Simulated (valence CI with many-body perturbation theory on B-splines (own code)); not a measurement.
**E1 line list for Ts110+**

Method: valence CI with perturbative core correlation (CI+MBPT): five valence electrons over a frozen Dirac-Fock core [He], a basis of 9 s, 9 p, 8 d, 6 f, 3 g, 1 h functions for each j, with the one-electron correlation potential Σ1 (screened to all orders), the two-electron term Σ2, the three-electron term Σ3, Breit, model QED; selected single and double excitations, second order for the rest (own B-spline code, finite nucleus).

No measured spectrum was set against this ion. As an estimate, large intervals hold to a few tenths of a per cent, small ones and those within an open d or f shell to about a per cent. Among the levels kept, up to 970 cm⁻¹ of a level comes from second order outside the variational space, and about a tenth of that is noise between levels of different J, which matters for small intervals. The start configuration was taken from a lighter ion of the sequence.

Lines 151 to 200 of 232 in falling wavelength, among levels below 2757.9 Ry, chosen from the strongest by gf and those to the six lowest levels. Wavelengths and rates use the calculated energies. Electric multipoles are in the length gauge, E1 and E2 with the static RPA response of the core. Weak lines are less certain than strong ones. Lines between different terms over intervals too small for the method are left out, as are lines whose strength nearly cancels. The highest levels of a list are the least certain.

Levels are named by their leading jj configuration (3d3/2^4 stands for four electrons in 3d with j = 3/2), which in mixed levels can hold well under half, so a name can repeat and another be missing. Letters in brackets count levels of one name in rising energy.

```csv
λ vac (Å),Upper,Lower,A (s⁻¹),S (a.u.)
0.8183,(2s 2p1/2^2 2p3/2^2) J=3/2,(2s^2 2p1/2^2 2p3/2) J=3/2,3.31e+15,3.58e-03
0.8180,(2s 2p1/2^2 2p3/2 3s) J=3/2 [b],(2s^2 2p1/2^2 3s) J=1/2,1.99e+15,2.15e-03
0.8142,(2s 2p1/2 2p3/2^3) J=3/2 [b],(2s^2 2p1/2 2p3/2^2) J=5/2,2.65e+15,2.83e-03
0.8138,(2s 2p1/2 2p3/2^3) J=3/2 [b],(2s^2 2p1/2 2p3/2^2) J=3/2,1.78e+14,1.89e-04
0.8135,(2s 2p1/2 2p3/2^3) J=1/2,(2s^2 2p1/2 2p3/2^2) J=3/2,2.82e+15,1.50e-03
0.8096,(2p1/2^2 2p3/2^3) J=3/2,(2s 2p1/2^2 2p3/2^2) J=5/2,8.52e+14,8.92e-04
0.7642,(2s^2 2p1/2^2 5s) J=1/2,(2s^2 2p1/2^2 3p1/2) J=1/2,7.10e+13,3.13e-05
0.7550,(2s^2 2p1/2^2 5p1/2) J=1/2,(2s^2 2p1/2^2 3s) J=1/2,4.16e+14,1.77e-04
0.7478,(2s^2 2p1/2^2 4p1/2) J=1/2,(2s 2p1/2^2 2p3/2^2) J=1/2,8.37e+10,3.45e-08
0.7230,(2s^2 2p1/2^2 4s) J=1/2,(2s^2 2p1/2 2p3/2^2) J=1/2,7.00e+09,2.61e-09
0.7174,(2s^2 2p1/2^2 4s) J=1/2,(2s^2 2p1/2 2p3/2^2) J=3/2,2.03e+10,7.38e-09
0.6768,(2s^2 2p1/2^2 4p3/2) J=3/2,(2s 2p1/2^2 2p3/2^2) J=1/2,1.69e+11,1.04e-07
0.6688,(2s^2 2p1/2^2 4p3/2) J=3/2,(2s 2p1/2^2 2p3/2^2) J=5/2,4.61e+11,2.72e-07
0.6618,(2s^2 2p1/2^2 4f5/2) J=5/2,(2s 2p1/2^2 2p3/2^2) J=3/2,1.94e+11,1.67e-07
0.6540,(2s^2 2p1/2^2 4f5/2) J=5/2,(2s 2p1/2^2 2p3/2^2) J=5/2,1.48e+10,1.22e-08
0.6523,(2s^2 2p1/2^2 4d3/2) J=3/2,(2s^2 2p1/2 2p3/2^2) J=1/2,3.15e+07,1.72e-11
0.6488,(2s^2 2p1/2^2 4f7/2) J=7/2,(2s 2p1/2^2 2p3/2^2) J=5/2,2.26e+11,2.44e-07
0.6480,(2s^2 2p1/2^2 4d3/2) J=3/2,(2s^2 2p1/2 2p3/2^2) J=5/2,6.17e+09,3.31e-09
0.6477,(2s^2 2p1/2^2 4d3/2) J=3/2,(2s^2 2p1/2 2p3/2^2) J=3/2,1.41e+09,7.56e-10
0.6366,(2s^2 2p1/2^2 4d5/2) J=5/2,(2s^2 2p1/2 2p3/2^2) J=5/2,1.68e+10,1.28e-08
0.6364,(2s^2 2p1/2^2 4d5/2) J=5/2,(2s^2 2p1/2 2p3/2^2) J=3/2,5.71e+10,4.36e-08
0.6295,(2s^2 2p1/2 2p3/2 3p1/2) J=1/2,(2s 2p1/2^2 2p3/2^2) J=3/2,1.41e+12,3.47e-07
0.6295,(2s^2 2p1/2 2p3/2 3p1/2) J=5/2,(2s 2p1/2^2 2p3/2^2) J=3/2,2.17e+11,1.60e-07
0.6293,(2s^2 2p1/2 2p3/2 3p1/2) J=1/2,(2s 2p1/2^2 2p3/2^2) J=1/2,2.27e+11,5.59e-08
0.6293,(2s^2 2p1/2 2p3/2 3p1/2) J=3/2 [a],(2s 2p1/2^2 2p3/2^2) J=1/2,4.56e+11,2.24e-07
0.6250,(2s^2 2p1/2 2p3/2 3p1/2) J=3/2 [b],(2s 2p1/2^2 2p3/2^2) J=3/2,3.91e+13,1.89e-05
0.6248,(2s^2 2p1/2 2p3/2 3p1/2) J=3/2 [b],(2s 2p1/2^2 2p3/2^2) J=1/2,2.01e+13,9.66e-06
0.6224,(2s^2 2p1/2 2p3/2 3p1/2) J=3/2 [a],(2s 2p1/2^2 2p3/2^2) J=5/2,7.35e+11,3.50e-07
0.6223,(2s^2 2p1/2 2p3/2 3p1/2) J=5/2,(2s 2p1/2^2 2p3/2^2) J=5/2,1.54e+12,1.10e-06
0.6194,(2s 2p1/2^2 2p3/2 3s) J=5/2,(2s 2p1/2^2 2p3/2^2) J=3/2,9.08e+13,6.39e-05
0.6180,(2s^2 2p1/2 2p3/2 3p1/2) J=3/2 [b],(2s 2p1/2^2 2p3/2^2) J=5/2,2.90e+13,1.35e-05
0.6172,(2s 2p1/2^2 2p3/2 3s) J=3/2 [a],(2s 2p1/2^2 2p3/2^2) J=3/2,1.59e+14,7.39e-05
0.6170,(2s 2p1/2^2 2p3/2 3s) J=3/2 [a],(2s 2p1/2^2 2p3/2^2) J=1/2,9.03e+14,4.19e-04
0.6145,(2s^2 2p1/2 2p3/2 3s) J=3/2 [a],(2s^2 2p1/2 2p3/2^2) J=1/2,2.95e+12,1.35e-06
0.6139,(2s^2 2p1/2 2p3/2 3s) J=1/2,(2s^2 2p1/2 2p3/2^2) J=1/2,9.34e+14,2.13e-04
0.6137,(2s^2 2p1/2 2p3/2 3s) J=3/2 [b],(2s^2 2p1/2 2p3/2^2) J=1/2,9.30e+14,4.24e-04
0.6132,(2s 2p1/2^2 2p3/2 3s) J=1/2,(2s 2p1/2^2 2p3/2^2) J=3/2,2.32e+15,5.29e-04
0.6131,(2s 2p1/2^2 2p3/2 3s) J=1/2,(2s 2p1/2^2 2p3/2^2) J=1/2,9.50e+14,2.16e-04
0.6125,(2s 2p1/2^2 2p3/2 3s) J=5/2,(2s 2p1/2^2 2p3/2^2) J=5/2,1.31e+15,8.92e-04
0.6124,(2s^2 2p1/2^2 3s) J=1/2,(2s^2 2p1/2^2 2p3/2) J=3/2,2.77e+15,6.28e-04
0.6122,(2s 2p1/2^2 2p3/2 3s) J=3/2 [b],(2s 2p1/2^2 2p3/2^2) J=3/2,1.26e+15,5.71e-04
0.6120,(2s 2p1/2^2 2p3/2 3s) J=3/2 [b],(2s 2p1/2^2 2p3/2^2) J=1/2,1.04e+12,4.69e-07
0.6106,(2s^2 2p1/2 2p3/2 3s) J=3/2 [a],(2s^2 2p1/2 2p3/2^2) J=5/2,2.08e+14,9.33e-05
0.6105,(2s^2 2p1/2 2p3/2 3s) J=5/2,(2s^2 2p1/2 2p3/2^2) J=5/2,1.30e+15,8.79e-04
0.6104,(2s^2 2p1/2 2p3/2 3s) J=3/2 [a],(2s^2 2p1/2 2p3/2^2) J=3/2,1.20e+15,5.37e-04
0.6103,(2s 2p1/2^2 2p3/2 3s) J=3/2 [a],(2s 2p1/2^2 2p3/2^2) J=5/2,2.12e+15,9.50e-04
0.6103,(2s^2 2p1/2 2p3/2 3s) J=5/2,(2s^2 2p1/2 2p3/2^2) J=3/2,9.28e+13,6.24e-05
0.6099,(2s^2 2p1/2 2p3/2 3s) J=3/2 [b],(2s^2 2p1/2 2p3/2^2) J=5/2,2.03e+15,9.08e-04
0.6098,(2s^2 2p1/2 2p3/2 3s) J=1/2,(2s^2 2p1/2 2p3/2^2) J=3/2,2.32e+15,5.20e-04
0.6097,(2s^2 2p1/2 2p3/2 3s) J=3/2 [b],(2s^2 2p1/2 2p3/2^2) J=3/2,2.97e+14,1.33e-04
```

Time and hardware: the calculation behind this took 3.6 min on one thread of AMD EPYC 7R43 (Zen 3). The host was shared with other jobs, which can slow a run.
